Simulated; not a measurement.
Values are calculated unless marked as measured or tabulated.
Si3+, configuration [Ne] 3s1 (the NIST ground configuration).

Code: a radial shooting solver on a logarithmic mesh with Libxc functionals. Model: scalar-relativistic Kohn-Sham, PBE, spin-polarised, spherical densities, finite nucleus; open shells are filled with parallel spins first; Fermi nuclear charge, rms radius 3.1224 fm.

Energy parts (eV):
part                      energy
total                  -7829.673
kinetic                 7850.936
electron-nucleus      -18296.805
Hartree                 3155.569
exchange-correlation    -539.373

Orbitals (lengths in bohr, moments of r in powers of bohr; r(max) is where P^2 peaks; r(90%) holds 90 % of the orbital's charge):
orbital,occ.,eigenvalue (eV),<r>,r(90%),<1/r>,r(max)
1s up,1,-1823.623,0.1113,0.199,13.64,0.07260
1s down,1,-1823.446,0.1113,0.199,13.64,0.07261
2s up,1,-175.9760,0.5663,0.892,2.586,0.4538
2s down,1,-175.6480,0.5656,0.890,2.588,0.4539
2p up,3,-132.1106,0.5347,0.898,2.470,0.3870
2p down,3,-131.7843,0.5335,0.895,2.473,0.3869
3s up,1,-40.4019,1.839,2.72,0.7460,1.629

The highest occupied level is 3s up at -40.402 eV. The electron density at the nucleus is 1912 e/bohr^3 (large components only).

The run behind this needed 0.15 s on one thread (processor not recorded).
